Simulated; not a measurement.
The gradient vanishes at this geometry of Ge2H4Si2 (point group C2).

```xyz
8

Ge     0.6847     0.9481    -1.1801
Ge    -0.0194     1.1987     1.1503
Si     0.1851    -1.1437     1.0250
Si    -0.8073    -0.8643    -0.9970
H      2.1162     0.3237    -1.1380
H     -1.5534     1.4921     1.1127
H      1.6149    -1.5598     0.8662
H     -2.2207    -0.3949    -0.8391
```
Charge 0, spin multiplicity 1.

Task: Is this stationary point a minimum or a saddle point for PBE0/def2-TZVP, restricted? Give the evidence from the Hessian.

Result: Minimum. Harmonic wavenumbers (cm⁻¹): 160, 168, 209, 266, 322, 356, 364, 397, 456, 479, 582, 630 (the lowest ones). Another start of this set ends 0.301 eV lower at this level (bonds 2 Ge–H, 4 Ge–Si, 3 H–Si, 1 Si–Si; C1).
